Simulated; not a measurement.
A set of 12 reactions (group exchange), with CCSD(T)/CBS values in kJ/mol:

| reaction | ΔE |
| --- | --- |
| `[F][Ga]([Cl])[GeH3]` + `OBF` → `O[B](F)[GeH3]` + `[F][GaH][Cl]` | 63.3 |
| `CC[Se]BF` + SiH₄ → `CC[Se][SiH3]` + `BF` | 21.9 |
| `[NH2][AlH][SiH2][TeH]` + SiH₄ → `[SiH3][TeH]` + `[NH2][AlH][SiH3]` | 12.3 |
| `C[NH][GeH2][CH3]` + `C=C(O)O` → `CC=C(O)O` + `C[NH][GeH3]` | 35.0 |
| `[NH2][Ga]([OH])[OH]` + `FC1C=C1` → `[OH][Ga]([OH])[F]` + `NC1C=C1` | -33.0 |
| `[AlH2][B]([SiH3])O[SiH3]` + `FC1(F)C[SiH2]1` → `FC1(F)C[SiH]1[SiH3]` + `[AlH2][BH]O[SiH3]` | -27.0 |
| `O[Si](F)([SiH3])S` + SiH₄ → `O[Si]([SiH3])([SiH3])S` + H–F | 147.5 |
| `C[SiH2]B[NH][AlH2]` + CH₄ → `CB[NH][AlH2]` + `C[SiH3]` | -22.7 |
| `[GeH3][Te][GeH3]` + `CN1C=C1` → `[GeH3][N]1C=C1` + `C[Te][GeH3]` | 58.7 |
| `BrC[SiH2]Br` + CH₄ → `C[SiH2]CBr` + HBr | 104.2 |
| `O/C=C/[SiH2]O` + BH₃ → `B[SiH2]/C=C/O` + H₂O | 116.6 |
| `[CH3][GeH2][C]#CF` + SiH₄ → `FC#[C][GeH2][SiH3]` + CH₄ | -30.0 |

Program: an electronic-structure code. Geometries: PBE0-D4/def2-TZVP. ΔE: electronic, gas phase. CCSD(T)/CBS adds triple-zeta CCSD(T) − MP2 to the extrapolated MP2 energy (def2 sets, frozen cores). This one scheme is used for every species. Double bonds are as drawn, so ΔE can hold a change between cis and trans. Functionals use def2-TZVPP. B3LYP here is the variant with VWN-RPA as its local correlation; programs differ in this. Elements past krypton have def2 core potentials. For Br, Ga, Ge, Se, Te outer-core shells are correlated without core-valence functions, which leaves a few kJ/mol of doubt a bond. Scalar relativity is left out up to krypton. Each species was taken in one conformer, which may not be the lowest. Close contacts that the SMILES don't draw, and that count in the energies: H···Al 1.95 Å in `CB[NH][AlH2]`.

(1) Give the mean, mean absolute and largest difference (level minus CCSD(T)/CBS, kJ/mol) for: PBE-D4, B2PLYP, PBE, r2SCAN, PBE0, B3LYP, HF/def2-TZVPP, SCS-MP2/def2-TZVPP, CCSD/def2-TZVPP, HF/def2-QZVPP, SCS-MP2/def2-QZVPP, HF/CBS(def2), MP2/CBS(def2), CCSD/CBS(def2). (Best estimate.)

The largest T1 diagnostic in the set is 0.014, for `[AlH2][B]([SiH3])O[SiH3]` (customary mark 0.02).

CCSD(T)/CBS is a level of theory with its own doubt, and the functionals carry their triple-zeta basis error, so these figures describe this set and don't rank the functionals.

Answers

(1) The calculation gave: 
```tsv
level	mean	mean absolute	largest
PBE-D4	-6.0	9.4	-48.0
B2PLYP	1.8	4.0	13.8
PBE	-5.7	8.4	-44.7
r2SCAN	-1.6	5.2	-21.5
PBE0	-3.7	6.3	-29.2
B3LYP	1.9	5.1	15.8
HF/def2-TZVPP	10.9	16.8	94.1
SCS-MP2/def2-TZVPP	1.9	4.7	17.3
CCSD/def2-TZVPP	1.6	4.2	16.3
HF/def2-QZVPP	10.7	17.2	94.8
SCS-MP2/def2-QZVPP	1.8	4.7	16.7
HF/CBS(def2)	10.6	17.2	94.9
MP2/CBS(def2)	-0.1	3.4	-8.0
CCSD/CBS(def2)	1.5	2.6	14.2
```

Wall-clock times of runs on species here (2 to 14 atoms): PBE-D4/def2-TZVPP single point (43 runs), 0.2 to 16 s each on 2 to 4 threads, plus one NVIDIA H100 GPU for one of the runs; PBE0-D4/def2-TZVPP single point (43 runs), 0.15 to 5.5 s each on 2 to 4 threads, plus one NVIDIA H100 GPU for one of the runs; CCSD(T)/def2-QZVPP single point (8 runs), 0.75 to 80 s each on 2 threads; PBE0-D4/def2-TZVP relaxation (43 runs), 0.76 s to 2.6 min each on 2 to 4 threads, plus one NVIDIA H100 GPU for one of the runs; CCSD(T)/def2-TZVPP single point (43 runs), 0.25 s to 13 min each on 2 to 4 threads, plus one NVIDIA H100 GPU for one of the runs; PBE0-D4/def2-TZVP vibrational analysis (34 runs), 0.8 s to 9.3 min each on 2 to 4 threads. They ran on various AMD EPYC, Arm Neoverse and Intel Xeon processors (where recorded). Some hosts and some GPUs were shared, and the program was a development build.
